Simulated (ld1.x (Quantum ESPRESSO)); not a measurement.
Pa: TM pseudisation with PBEsol, scalar-relativistic reference atom.

* Element: Pa (Z = 91)
* Generator: ld1.x (Quantum ESPRESSO) 7.5
* Type: norm-conserving Troullier–Martins (Kleinman–Bylander form)
* Functional: PBEsol
* Relativity: scalar-relativistic
* Frozen core: [Xe] 4f14 5d10
* Valence charge: 13
* Reference configuration: 5f2 6s2 6p6 6d1 7s1 7p0 (charge +1)
* Partial waves: 6p (bound): rc 2.95 bohr; 6d (bound): rc 4.15 bohr; 5f (bound): rc 1.40 bohr; 6s (bound): rc 1.70 bohr
* Local potential: the s channel
* Core correction: none

Occupied shells without a wave of their own: 7s. They enter only through the test configuration that unscreens the potential.

Poles of the logarithmic derivatives, all-electron (AE) and pseudo (PS). s: poles at -3.8, -0.2, 2.8 (AE) and -4.1, -0.5, 2.3 (PS) Ry. p: poles at -2.1, 0.5, 3.8 (AE) and -2.3, 0.2, 3.1 (PS) Ry. d: poles at -0.4, 1.8 (AE) and -0.7, 1.5, 4.7 (PS) Ry. f: poles at -0.6, 1.2, 3.9 (AE) and -0.9, 0.9, 3.7 (PS) Ry. Test radius 4.52 bohr.

* Configuration tests: 4 of 7 tests not solved or not reliable; not counted: 5f2 6s2 6p6 6d1 7s2 7p0 (solver errors, printed error -1106 eV); 5f2 6s2 6p6 6d1 7s1 7p1 (pseudo-atom not self-consistent, printed error -1080 eV); 5f2 6s2 6p6 6d1 7s1.5 7p0 (pseudo-atom not self-consistent, printed error -1074 eV); 1 more

A Bessel basis up to 400 Ry misses an occupied level by 0.71 Ry, so cutoffs and ghosts were not judged. The potential misses its own reference levels by up to 8.6 eV, so it is not fit for use.

The run behind this took 25 s of wall time on one thread (processor not recorded).
